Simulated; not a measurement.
`C#CCCF` + `[OH][AlH][OH]` → `[OH][AlH][O]CF` + `C#CC`  (substitution at a C–C bond)

Program: an electronic-structure code. Geometries: PBE0-D4/def2-TZVP. ΔE: electronic, gas phase. CCSD(T)/CBS adds triple-zeta CCSD(T) − MP2 to the extrapolated MP2 energy (def2 sets, frozen cores). This one scheme is used for every species. DFT in def2-TZVPP. B3LYP here is the variant with VWN-RPA as its local correlation; programs differ in this. HSE06 is defined as in plane-wave codes. Each species was taken in one conformer, which may not be the lowest.

| level | ΔE (kJ/mol) | difference from CCSD(T)/CBS |
| --- | --- | --- |
| LDA (SPW92) | 0.2 | -10.1 |
| revPBE-D4 | 2.9 | -7.4 |
| BLYP-D4 | -1.2 | -11.5 |
| r2SCAN-D4 | -0.5 | -10.8 |
| B97M-V | 0.3 | -10.0 |
| PBE0-D4 | 2.7 | -7.6 |
| B3LYP-D4 | -0.5 | -10.8 |
| r2SCANh-D4 | 0.2 | -10.1 |
| r2SCAN0-D4 | 1.0 | -9.3 |
| HSE06-D4 | 2.6 | -7.7 |
| BHLYP-D4 | -1.2 | -11.5 |
| CAM-B3LYP-D4 | -0.8 | -11.1 |
| ωB97X-V | 1.0 | -9.3 |
| ωB97M-V | 3.0 | -7.3 |
| PBE-QIDH | 5.8 | -4.5 |
| PBE | 1.4 | -8.9 |
| revPBE | 1.7 | -8.6 |
| BLYP | -1.7 | -12.0 |
| r2SCAN | -0.6 | -10.9 |
| PBE0 | 2.5 | -7.8 |
| B3LYP | -0.7 | -11.0 |
| r2SCANh | 0.1 | -10.2 |
| r2SCAN0 | 0.9 | -9.4 |
| CAM-B3LYP | -0.9 | -11.2 |
| LC-ωPBE | 3.2 | -7.1 |
| RPA@PBE/def2-TZVPP | 5.2 | -5.1 |
| HF/def2-SVP | -19.6 | -29.9 |
| MP2/def2-SVP | -4.6 | -14.9 |
| CCSD/def2-SVP | -9.1 | -19.4 |
| CCSD(T)/def2-SVP | -9.1 | -19.4 |
| HF/def2-TZVPP | -4.4 | -14.7 |
| SCS-MP2/def2-TZVPP | 8.3 | -2.0 |
| CCSD/def2-TZVPP | 6.2 | -4.1 |
| CCSD(T)/def2-TZVPP | 6.5 | -3.8 |
| HF/def2-QZVPP | -3.9 | -14.2 |
| MP2/def2-QZVPP | 13.7 | 3.4 |
| SCS-MP2/def2-QZVPP | 10.7 | 0.4 |
| HF/CBS(def2) | -3.9 | -14.2 |
| MP2/CBS(def2) | 15.2 | 4.9 |
| CCSD/CBS(def2) | 10.0 | -0.3 |
| CCSD(T)/CBS | 10.3 | 0 |

Task: What do rigid-rotor, harmonic-oscillator terms from PBE0-D4/def2-TZVP frequencies (298.15 K, 1 bar) make of the CCSD(T)/CBS value? (Estimate.)

Result: The calculation gave: ΔZPE = +0.2 kJ/mol, ΔH = +11.3 kJ/mol, ΔS = 4 J/(mol·K), ΔG = +10.1 kJ/mol. Modes under 50 cm⁻¹ make the entropy rough.

Largest T1 diagnostic among the species: 0.013.

At CCSD(T), def2-SVP lies −19.4 kJ/mol from the extrapolated value and def2-TZVPP −3.8 kJ/mol. Leaving LDA and LC-ωPBE aside and taking each functional with its dispersion term where it has one, the values spread over 7.0 kJ/mol, from BHLYP-D4 to PBE-QIDH. In def2-TZVPP, CCSD(T) changes the Hartree–Fock value by +10.9 kJ/mol (the triples alone add +0.3 kJ/mol) and MP2 changes it by +15.8 kJ/mol.

CCSD(T)/CBS has its own doubt, a few kJ/mol and more with outer-core shells, so smaller differences from it don't rank the levels.

Wall times of runs on species here (6 to 10 atoms): revPBE-D4/def2-TZVPP single point (4 runs), 0.35 to 2.4 s each; PBE-D4/def2-TZVPP single point (4 runs), 0.45 to 2.9 s each; CCSD(T)/def2-SVP single point (4 runs), 0.3 to 5 s each; r2SCAN-D4/def2-TZVPP single point (4 runs), 0.75 to 5.5 s each; PBE0-D4/def2-TZVP relaxation (4 runs), 2.6 to 45 s each; PBE0-D4/def2-TZVP vibrational analysis (4 runs), 11 s to 2.4 min each. They ran on 2 to 4 threads of various Arm Neoverse and Intel Xeon processors (where recorded). Some hosts were shared, and the program was a development build.
